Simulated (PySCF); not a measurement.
# 33S chemical shifts

- shieldings: GIAO PBE0/pcSseg-1
- geometry: GFN2-xTB
- run in PySCF 2.14
- gas phase, one averaged value for each set of equivalent atoms, one conformer, no relativistic terms

Shieldings were converted by a linear fit to measured shifts: 33S: δ = 158.28 − 0.937σ (rms 33.3 ppm, 20 shifts vs sulfate, solution or neat liquid). A few per cent of atoms miss by over 2 rms, more outside the fitted compound classes.

Question: Give the 33S shifts of `CSCOC(=S)O[SiH3]`, `N#CCSS/C=C\C=O`.

Answer: 
```json
{"compound": "[CH3:1][S:2][CH2:3][O:4][C:5](=[S:6])[O:7][SiH3:8]", "environment": "S6: thione sulfur", "δ (ppm)": "-135"}
{"compound": "[CH3:1][S:2][CH2:3][O:4][C:5](=[S:6])[O:7][SiH3:8]", "environment": "S2: sulfide sulfur", "δ (ppm)": "-335"}
{"compound": "[N:1]#[C:2][CH2:3][S:4][S:5]/[CH:6]=[CH:7]\\[CH:8]=[O:9]", "environment": "S5: disulfide sulfur", "δ (ppm)": "-42"}
{"compound": "[N:1]#[C:2][CH2:3][S:4][S:5]/[CH:6]=[CH:7]\\[CH:8]=[O:9]", "environment": "S4: disulfide sulfur", "δ (ppm)": "-154"}
```

Question: Match the shifts -264, -308, -383, -488 ppm to `CS[Si@@H]1CCCN1`, `F[C@@H]1[C@H]([SiH3])CS[Si@H]1F`, `[SiH3]C1CCSCC1`, `C=CSCCC[SiH3]`.

Answer: -264: C=CSCCC[SiH3] (sulfide sulfur); -308: [SiH3]C1CCSCC1 (sulfide sulfur); -383: F[C@@H]1[C@H]([SiH3])CS[Si@H]1F (sulfur bonded to C, Si, in a 5-membered ring); -488: CS[Si@@H]1CCCN1 (sulfur bonded to C, Si).

Timing: 6 timed runs behind this (PBE0/pcSseg-1 NMR shielding; inputs of 14 to 19 atoms) took 26 to 78 s of wall time each (median 49 s), on one thread of various AMD EPYC and Arm Neoverse processors (where recorded). Some hosts were shared with other jobs, which can slow a run.
